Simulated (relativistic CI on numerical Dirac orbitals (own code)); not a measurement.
## Radial parameters of Lv¹⁰⁵⁺

Computed by Dirac-Coulomb-Breit CI, separate exchange-only KLI orbitals for each configuration, model QED (radiative potential, 1s self-energy scaled to tabulated hydrogen-like ionisation energies up to Z = 110 and extrapolated), unscaled Slater integrals (own radial code, finite nucleus).

Slater integrals F^k, G^k are unscaled and averaged over j, outside the closed core [Ne]; ζ comes from projecting the Hamiltonian with its Breit term on Σ l·s of the shell.

- 3p: ζ(3p) = 2.0359e+07 cm⁻¹; <r>(3p) = 0.09967, <r^2>(3p) = 0.01176 (bohr units).
- 3d: ζ(3d) = 2.1196e+06 cm⁻¹; <r>(3d) = 0.09273, <r^2>(3d) = 0.009932 (bohr units).
- 4p: ζ(4p) = 8.2618e+06 cm⁻¹; <r>(4p) = 0.1905, <r^2>(4p) = 0.04178 (bohr units).

Averages of the first 10 configurations, taken without configuration mixing, which lowers the lowest level and can move excited configurations by several eV; other configurations of the list can lie among them:

| Configuration | Parity | States | Average energy above the lowest level (eV) |
| --- | --- | --- | --- |
| 3s | even | 2 | 0.3 |
| 3p | odd | 6 | 2824.1 |
| 3d | even | 10 | 4805.4 |
| 4s | even | 2 | 10583.4 |
| 4p | odd | 6 | 11726.8 |
| 4d | even | 10 | 12532.2 |
| 4f | odd | 14 | 12770.9 |
| 5s | even | 2 | 15162.4 |
| 5p | odd | 6 | 15729.5 |
| 5d | even | 10 | 16131.7 |

Time and hardware: the calculation behind this needed 0.88 s (wall time) on one thread (processor not recorded).
